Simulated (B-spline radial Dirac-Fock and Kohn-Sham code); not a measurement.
**Scattering functions of Cf²⁶⁺**

System: Cf²⁶⁺ in the configuration 1s2 2s2 2p6 3s2 3p6 3d10 4s2 4p6 4d10 4f14 5s2 5p6 5d4.

Input of the calculation (task.json; shells as n, l, electrons):

```json
{"items": [{
  "Z": 98,
  "q": 26,
  "cfg": [[1, 0, 2], [2, 0, 2], [2, 1, 6], [3, 0, 2], [3, 1, 6], [3, 2, 10], [4, 0, 2], [4, 1, 6], [4, 2, 10], [4, 3, 14], [5, 0, 2], [5, 1, 6], [5, 2, 4]],
  "A": 251,
  "rrms": 5.8435,
  "do": ["scatter"],
  "s": [0.0, 0.05, 0.1, 0.15, 0.2, 0.25, 0.3, 0.35, 0.4, 0.45, 0.5, 0.6, 0.7, 0.8, 0.9, 1.0, 1.1, 1.2, 1.4, 1.6, 1.8, 2.0, 2.5, 3.0, 3.5, 4.0, 5.0, 6.0],
  "pz": [0, 0.1, 0.2, 0.3, 0.4, 0.5, 0.6, 0.8, 1.0, 1.2, 1.4, 1.6, 1.8, 2.0, 2.5, 3.0, 4.0, 5.0, 7.0, 10.0, 15.0, 20.0, 30.0, 40.0, 60.0, 100.0],
  "hv_scatter": [2000, 5000, 8047.8, 17479.3, 20000, 50000, 500000, 1000000]
}]}
```

Command: `python xray_run.py task.json out`

Calculated with a radial finite-basis atomic code, using configuration-average Dirac-Fock orbitals. f₀ is the Fourier transform of the spherical electron density, S the Waller-Hartree incoherent function, and s = sin θ/λ.

| s (Å⁻¹) | f₀ | S |
| --- | --- | --- |
| 0 | 72.000 | 0.000 |
| 0.05 | 71.828 | 0.144 |
| 0.1 | 71.316 | 0.566 |
| 0.15 | 70.479 | 1.246 |
| 0.2 | 69.340 | 2.148 |
| 0.25 | 67.930 | 3.230 |
| 0.3 | 66.285 | 4.448 |
| 0.35 | 64.446 | 5.758 |
| 0.4 | 62.454 | 7.125 |
| 0.45 | 60.353 | 8.516 |
| 0.5 | 58.183 | 9.911 |
| 0.6 | 53.784 | 12.659 |
| 0.7 | 49.504 | 15.318 |
| 0.8 | 45.506 | 17.875 |
| 0.9 | 41.872 | 20.315 |
| 1 | 38.620 | 22.617 |
| 1.1 | 35.725 | 24.758 |
| 1.2 | 33.142 | 26.730 |
| 1.4 | 28.722 | 30.210 |
| 1.6 | 25.064 | 33.240 |
| 1.8 | 22.028 | 35.992 |
| 2 | 19.559 | 38.554 |
| 2.5 | 15.466 | 44.303 |
| 3 | 13.183 | 49.093 |
| 3.5 | 11.476 | 52.823 |
| 4 | 9.888 | 55.644 |
| 5 | 7.238 | 59.605 |
| 6 | 5.669 | 62.352 |

f₀ starts at the number of electrons, 72, and has fallen to half at s ≈ 1.09 Å⁻¹. The sum of ⟨r²⟩ over the electrons is 9.370 bohr².
